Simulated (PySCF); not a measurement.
A species of formula C6H9FO2 has this rotational fingerprint, computed with PBE0/pcSseg-1 in PySCF (dipole) on a GFN2-xTB geometry, gas phase:

```
Rotational constants : A = 2102, B = 1216, C = 826.0 MHz
Dipole components    : |μa| = 4.81 D, |μb| = 0.02 D, |μc| = 0.06 D
Inertial defect      : -43.96 u·Å²
κ                    : -0.39
```

**Question.** Which structure is it? (One computed conformer of each.)
A. `[CH3:1][O:2][C:3]1=[CH:4][C@@H:5]([F:6])[CH2:7][O:8][CH2:9]1` with C1–O2–C3–C4 -3°, C3–C4–C5–F6 -136°, C4–C5–C7–O8 48°, C5–C7–O8–C9 -66°, C7–O8–C9–C3 48°
B. `[CH2:1]=[CH:2][C@:3]([CH3:4])([CH2:5][F:6])[O:7][CH:8]=[O:9]` with C1–C2–C3–C4 52°, C2–C3–C5–F6 60°, C2–C3–O7–C8 177°, C3–O7–C8–O9 -2°
C. `[CH3:1][CH2:2]/[C:3](=[CH:4]\[C:5](=[O:6])[F:7])[O:8][CH3:9]` with C1–C2–C3–C4 81°, C3–C4–C5–O6 179°, C2–C3–O8–C9 178°

**Answer.** C. It is CC/C(=C\C(=O)F)OC, an asymmetric top, point group C1. The candidates at the same level (rigid rotor, commonest isotopes):

| SMILES | A (MHz) | B (MHz) | C (MHz) | μa (D) | μb (D) | μc (D) | Δ (u·Å²) | point group | rotor |
| --- | --- | --- | --- | --- | --- | --- | --- | --- | --- |
| CC/C(=C\C(=O)F)OC | 2102 | 1216 | 826.0 | 4.81 | 0.02 | 0.06 | -43.96 | C1 | asymmetric top |
| COC1=C[C@@H](F)COC1 | 2538 | 1240 | 873.4 | 1.97 | 0.49 | 0.09 | -27.93 | C1 | asymmetric top |
| C=C[C@](C)(CF)OC=O | 2591 | 1233 | 1038 | 0.42 | 1.76 | 0.58 | -118.01 | C1 | asymmetric top |

`C=C[C@](C)(CF)OC=O` has C 26 % too high; `COC1=C[C@@H](F)COC1` has A 21 % too high. No structure here is proved a minimum.

Timing: 3 timed runs behind this (PBE0/pcSseg-1 NMR shielding; inputs of 18 atoms) took 25 to 65 s of wall time each, on one thread of various Arm Neoverse and Intel Xeon processors. The hosts were shared, so the times are rough.
